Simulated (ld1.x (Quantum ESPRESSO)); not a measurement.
**LDA (PZ) TM dataset for dysprosium (Dy), scalar-relativistic all-electron reference.**

dysprosium (Dy), norm-conserving Troullier–Martins (Kleinman–Bylander form), made with ld1.x (Quantum ESPRESSO) 7.5 (LDA (PZ), scalar-relativistic). Core [Kr] 4d10, reference 4f9 5s2 5p6 5d1 6s2 6p0. Waves: 5s (bound): rc 2.05 bohr; 5p (bound): rc 2.45 bohr; 5d (bound): rc 2.35 bohr; 4f (bound): rc 1.15 bohr. Local part: all-electron potential smoothed inside 1.40 bohr (lloc = -2). Core correction: a·sin(br)/r model core inside 0.55 bohr.

Occupied shells without a wave of their own: 6s. They enter only through the test configuration that unscreens the potential, and ld1.x also counts them in the model core charge.

All-electron outer shells of the reference configuration (LDA (PZ), scalar-relativistic, ld1.x):

| shell | level (eV) | outermost node (bohr) | outermost maximum (bohr) |
| --- | --- | --- | --- |
| 4p | -298.27 | 0.28 | 0.51 |
| 4d | -159.92 | 0.26 | 0.53 |
| 5s | -52.95 | 0.63 | 1.14 |
| 5p | -28.62 | 0.67 | 1.30 |
| 4f | -9.39 | – | 0.53 |
| 6s | -4.41 | 1.54 | 3.23 |
| 5d | -2.48 | 0.76 | 1.94 |
| 6p | -1.39 | 1.86 | 4.47 |

(1) Estimate the cutoffs (Ry, on a coarse ladder) from which the occupation-weighted sum of valence levels, in a spherical-Bessel basis at the reference potential, stays within 10 and 1 mRy of its value at 400 Ry.

(2) Does the potential have ghost states?

(3) Which valence shell sets the plane-wave cutoff?

(4) Tests: 4f10 5s2 5p6 5d0 6s2 6p0; 4f10 5s2 5p6 5d0 6s1 6p0; 4f10 5s2 5p6 5d0 6s0 6p0; 4f9 5s2 5p6 5d0 6s0 6p0; 4f10 5s2 5p6 5d0.5 6s1.5 6p0; 4f10 5s2 5p6 5d0 6s1.5 6p0; 4f10 5s2 5p6 5d1 6s0 6p0. Which has the largest error in its energy relative to the reference configuration, and how large is it?

Results:

(1) 300 Ry and over 300 Ry.

(2) No extra level below or beside the all-electron valence levels (s, p, d, f tested).

(3) 4f: its level needs 300 Ry to come within 1 mRy, against 40 Ry for 6s.

(4) 4f9 5s2 5p6 5d0 6s0 6p0, with -4304 meV (all-electron minus pseudo) on +39.91 eV.

ld1.x takes every shell without a wave as core, so the model core holds the 6s electrons as well and exchange and correlation see them twice. This cancels in the reference configuration, but the file is broken for other ones, and its errors say nothing about a proper core correction.

The run behind this took 4.3 s of wall time on one thread (processor not recorded).
